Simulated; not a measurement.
# Nudged elastic band run: CH$_{5}$GaO$_{2}$

The input (input.yaml):

```yaml
crystal:
  periodic: [false, false, false]
  atoms:
    - { symbol: C, position_ang: [-0.1497, 1.48351, -0.512048] }
    - { symbol: O, position_ang: [0.259505, 0.231291, -0.952853] }
    - { symbol: Ga, position_ang: [0.326604, -1.319608, -0.124294] }
    - { symbol: O, position_ang: [-0.245363, -1.277102, 1.553015] }
    - { symbol: H, position_ang: [0.696854, 2.175316, -0.487926] }
    - { symbol: H, position_ang: [-0.589461, 1.456332, 0.489092] }
    - { symbol: H, position_ang: [-0.894851, 1.896592, -1.196738] }
    - { symbol: H, position_ang: [0.849727, -2.588715, -0.850294] }
    - { symbol: H, position_ang: [-0.253306, -2.057607, 2.082046] }
basis:
  gaussian: { orbitals: def2-SVP }
hamiltonian:
  xc: hf
neb:
  order_check: false
  images: 2
  f_tol: 0.05
  max_iterations: 60
  climbing: false
  final_atoms:
    - { symbol: C, position_ang: [-0.13694101, 1.48832117, -0.51250671] }
    - { symbol: O, position_ang: [0.31482613, 0.24384078, -0.93068994] }
    - { symbol: Ga, position_ang: [0.34035926, -1.31448197, -0.11216175] }
    - { symbol: O, position_ang: [-0.30447658, -1.29753779, 1.53878936] }
    - { symbol: H, position_ang: [-1.22886054, 1.52582039, -0.44913355] }
    - { symbol: H, position_ang: [0.18095484, 2.24646926, -1.23095689] }
    - { symbol: H, position_ang: [0.25865792, 1.76770437, 0.4684541] }
    - { symbol: H, position_ang: [0.90079538, -2.57421503, -0.82775236] }
    - { symbol: H, position_ang: [-0.32530638, -2.08591219, 2.05595775] }
  initial_path:
    images:
      - { positions_ang: [[-0.1497, 1.48351, -0.512048], [0.259505, 0.231291, -0.952853], [0.326604, -1.319608, -0.124294], [-0.245363, -1.277102, 1.553015], [0.696854, 2.175316, -0.487926], [-0.589461, 1.456332, 0.489092], [-0.894851, 1.896592, -1.196738], [0.849727, -2.588715, -0.850294], [-0.253306, -2.057607, 2.082046]] }
      - { positions_ang: [[-0.0904684, 1.5512712, -0.5337368], [0.36571921, 0.24849518, -0.73272763], [0.34800005, -1.31963695, 0.00705193], [-0.48579433, -1.54412245, 1.49167037], [0.24872186, 2.0967012, -1.18094585], [0.13725671, 1.93771105, 0.28448809], [-1.03996216, 1.67270077, -0.56281226], [1.12770813, -2.32085224, -0.78794329], [-0.61117206, -2.32225874, 2.01495544]] }
      - { positions_ang: [[-0.08621541, 1.55287492, -0.53388971], [0.38415959, 0.25267844, -0.72533995], [0.35258513, -1.31792827, 0.01109601], [-0.50549886, -1.55093439, 1.48692849], [-0.39318299, 1.88020266, -1.16801503], [0.39406199, 2.20109013, -0.28886154], [-0.65545919, 1.62973822, -0.00774822], [1.14473092, -2.31601892, -0.78042941], [-0.63517219, -2.33169381, 2.00625935]] }
      - { positions_ang: [[-0.13694101, 1.48832117, -0.51250671], [0.31482613, 0.24384078, -0.93068994], [0.34035926, -1.31448197, -0.11216175], [-0.30447658, -1.29753779, 1.53878936], [-1.22886054, 1.52582039, -0.44913355], [0.18095484, 2.24646926, -1.23095689], [0.25865792, 1.76770437, 0.4684541], [0.90079538, -2.57421503, -0.82775236], [-0.32530638, -2.08591219, 2.05595775]] }
```

Launched with:

```bash
$ dft run input.yaml --threads 1 --pin off --max-ram 2048MiB --backend cpu --events-out ev --progress --plain --runs-dir out
```

Output, in part (warnings, iteration lines, the closing report on the highest movable image, with atoms numbered from 0):

```
NEB end point (image 0): max|allowed force component| = 5.603e-3 eV/Å (the criterion of neb.relax_end_points is 1.000e-2)
NEB end point (image 3): max|allowed force component| = 7.841e-3 eV/Å (the criterion of neb.relax_end_points is 1.000e-2)
NEB iter   1: max|band force component| = 2.556e1 eV/Å  barrier→ = 9.3321 eV  barrier← = 9.3257 eV  Δτ_max = 0.1982 Å  (129 SCF iters)
NEB iter   2: max|band force component| = 1.097e1 eV/Å  barrier→ = 3.2039 eV  barrier← = 3.1974 eV  Δτ_max = 0.1451 Å  (64 SCF iters)
NEB iter   3: max|band force component| = 4.611e0 eV/Å  barrier→ = 0.9745 eV  barrier← = 0.9681 eV  Δτ_max = 0.0960 Å  (65 SCF iters)
NEB iter   4: max|band force component| = 1.584e0 eV/Å  barrier→ = 0.1727 eV  barrier← = 0.1662 eV  Δτ_max = 0.0769 Å  (66 SCF iters)
NEB iter   5: max|band force component| = 3.815e-1 eV/Å  barrier→ = 0.0197 eV  barrier← = 0.0133 eV  Δτ_max = 0.0379 Å  (66 SCF iters)
NEB iter   6: max|band force component| = 2.336e-1 eV/Å  barrier→ = 0.0129 eV  barrier← = 0.0065 eV  Δτ_max = 0.0442 Å  (69 SCF iters)
NEB iter   7: max|band force component| = 1.124e-1 eV/Å  barrier→ = 0.0070 eV  barrier← = 0.0006 eV  Δτ_max = 0.0160 Å  (68 SCF iters)
NEB iter   8: max|band force component| = 3.880e-2 eV/Å  barrier→ = 0.0067 eV  barrier← = 0.0003 eV  Δτ_max = 0.0000 Å  (137 SCF iters)
Total energy: -57508.40628494 eV, -2113.3949503736 hartree
Atom 0 at    -0.098128     1.496153    -0.499497 Å, force     0.011813     0.014681    -0.004593 eV/Å
Atom 1 at     0.448488     0.273242    -0.864545 Å, force     0.001060    -0.001514     0.000362 eV/Å
Atom 2 at     0.393359    -1.302076    -0.080128 Å, force     0.002029     0.006912    -0.004263 eV/Å
Atom 3 at    -0.510854    -1.343875     1.443666 Å, force     0.002644    -0.003215     0.000205 eV/Å
Atom 4 at     0.264654     2.269589    -1.179885 Å, force    -0.002643    -0.008971     0.008293 eV/Å
Atom 5 at     0.177704     1.787987     0.518453 Å, force    -0.000693    -0.002387    -0.000021 eV/Å
Atom 6 at    -1.190791     1.489018    -0.554367 Å, force    -0.011311    -0.002715    -0.001965 eV/Å
Atom 7 at     1.104940    -2.525556    -0.719564 Å, force    -0.001219    -0.005872     0.000763 eV/Å
Atom 8 at    -0.589362    -2.144472     1.935868 Å, force    -0.001681     0.003079     0.001219 eV/Å
Dipole moment:     0.000687    -0.312055     0.137782 e Å
```

It converged. A structure lower than the last end lies on the path between it and the top, so the climb from that side starts below the end, which may itself be a saddle point or a shallow side well. The top lies less than 8 meV above the higher end, about what the thresholds resolve: that end is a shoulder or a very shallow well. No image climbed, so the highest image needn't sit at the top of the path. So few images can step over the top or miss a turn of the path.

Final band (atoms are numbered from 1 in the order of the input):

```json
{"image": "0", "path coordinate (Å)": "0.00", "energy (eV)": "0.000", "dihedral H7–C1–O2–Ga3 (°)": "-127"}
{"image": "1", "path coordinate (Å)": "1.55", "energy (eV)": "0.007", "dihedral H7–C1–O2–Ga3 (°)": "-68"}
{"image": "2", "path coordinate (Å)": "3.10", "energy (eV)": "0.001", "dihedral H7–C1–O2–Ga3 (°)": "-8"}
{"image": "3", "path coordinate (Å)": "4.65", "energy (eV)": "0.006", "dihedral H7–C1–O2–Ga3 (°)": "50"}
```

Time of the run: 43 s on 1 CPU thread of a shared host.
